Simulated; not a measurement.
Reactions of C2H8O3Si2 (`O[SiH2]C=C[SiH](O)O`).

Gas-phase electronic energies from the program, PBE0-D4/def2-TZVP geometries. CCSD(T)/CBS adds triple-zeta CCSD(T) − MP2 to the extrapolated MP2 energy (def2 sets, frozen cores). This one scheme is used for every species. Double bonds are as drawn, so ΔE can hold a change between cis and trans. DFT in def2-TZVPP. def2 core potentials past Kr. For Ge, Se, Sn, Ta outer-core shells are correlated without core-valence functions, which leaves a few kJ/mol of doubt a bond. Scalar relativity is left out up to krypton. One conformer a species, not always the lowest.

```json
{"reaction": "`O[SiH2]/C=C\\[SiH](O)O` + `[NH2][Ta]([F])(=[S])[Cl]` → `O[SiH2]/C=C\\[SiH](O)F` + `[NH2][Ta]([OH])(=[S])[Cl]`", "r2SCAN-D4 (eV)": "-0.21", "B2PLYP (eV)": "-0.23", "CCSD/CBS(def2) (eV)": "-0.28"}
{"reaction": "`O[SiH2]/C=C\\[SiH](O)O` + `[OH][GeH3]` → `O[SiH](O)[O][GeH3]` + `C=C[SiH2]O`", "r2SCAN-D4 (eV)": "-1.30", "B2PLYP (eV)": "-1.39", "CCSD/CBS(def2) (eV)": "-1.41"}
{"reaction": "`O[SiH2]/C=C\\[SiH](O)O` + `C[SeH]` → `C[Se][SiH2]O` + `C=C[SiH](O)O`", "r2SCAN-D4 (eV)": "-0.63", "B2PLYP (eV)": "-0.64", "CCSD/CBS(def2) (eV)": "-0.68"}
{"reaction": "`O[SiH2]/C=C\\[SiH](O)O` + `FCO[SiH3]` → `O[SiH2]OCF` + `O[SiH](O)/C=C/[SiH3]`", "r2SCAN-D4 (eV)": "-0.13", "B2PLYP (eV)": "-0.17", "CCSD/CBS(def2) (eV)": "-0.18"}
{"reaction": "`O[SiH2]/C=C\\[SiH](O)O` + `Cl[SiH2]S[SiH](Cl)Cl` → `O[SiH2]S[SiH](Cl)Cl` + `O[SiH](O)/C=C\\[SiH2]Cl`", "r2SCAN-D4 (eV)": "-0.15", "B2PLYP (eV)": "-0.15", "CCSD/CBS(def2) (eV)": "-0.17"}
{"reaction": "`O[SiH2]/C=C\\[SiH](O)O` + `[Cl][SnH3]` → `O[SiH2][SnH2][Cl]` + `C=C[SiH](O)O`", "r2SCAN-D4 (eV)": "-0.25", "B2PLYP (eV)": "-0.26", "CCSD/CBS(def2) (eV)": "-0.30"}
{"reaction": "`O[SiH2]/C=C\\[SiH](O)O` + `S[SiH2]Cl` → `O[SiH](O)S[SiH2]Cl` + `C=C[SiH2]O`", "r2SCAN-D4 (eV)": "-0.70", "B2PLYP (eV)": "-0.68", "CCSD/CBS(def2) (eV)": "-0.71"}
{"reaction": "`O[SiH2]/C=C\\[SiH](O)O` + `CN[SiH2]Cl` → `CN([SiH2]O)[SiH2]Cl` + `C=C[SiH](O)O`", "r2SCAN-D4 (eV)": "-0.61", "B2PLYP (eV)": "-0.64", "CCSD/CBS(def2) (eV)": "-0.68"}
{"reaction": "`O[SiH2]/C=C\\[SiH](O)O` + `Cc1ccccc1` → `O[SiH2]/C=C\\[SiH2]O` + `Cc1ccccc1O`", "r2SCAN-D4 (eV)": "1.68", "B2PLYP (eV)": "1.76", "CCSD/CBS(def2) (eV)": "1.83"}
{"reaction": "`O[SiH2]/C=C\\[SiH](O)O` + H₂O → `O[SiH](O)O` + `C=C[SiH2]O`", "r2SCAN-D4 (eV)": "-1.15", "B2PLYP (eV)": "-1.24", "CCSD/CBS(def2) (eV)": "-1.20"}
```

Q: Give the CCSD(T)/CBS values in the same order. (An estimate is asked.)

A: Computed: -0.28, -1.36, -0.67, -0.16, -0.16, -0.29, -0.70, -0.67, 1.79, -1.14 eV.

Largest T1 diagnostic: 0.020, for `[NH2][Ta]([F])(=[S])[Cl]`.

Wall times of runs on species here (3 to 16 atoms): PBE0-D4/def2-TZVPP single point (27 runs), 0.2 to 51 s each on 2 to 4 threads, plus one NVIDIA H100 GPU for 10 of the runs; r2SCAN-D4/def2-TZVPP single point (27 runs), 0.45 to 48 s each on 2 to 4 threads, plus one NVIDIA H100 GPU for 10 of the runs; CCSD(T)/def2-TZVPP single point (27 runs), 0.3 s to 3.5 min each on 2 to 4 threads, plus one NVIDIA H100 GPU for 12 of the runs; PBE0-D4/def2-TZVP relaxation (27 runs), 0.8 s to 3 min each on 2 to 4 threads, plus one NVIDIA H100 GPU for 12 of the runs; PBE0-D4/def2-TZVP vibrational analysis (15 runs), 0.8 s to 4 min each on 2 to 4 threads, plus one NVIDIA H100 GPU for 3 of the runs. They ran on various AMD EPYC, Arm Neoverse and Intel Xeon processors (where recorded). Some hosts and some GPUs were shared with other jobs. The program was a development build.
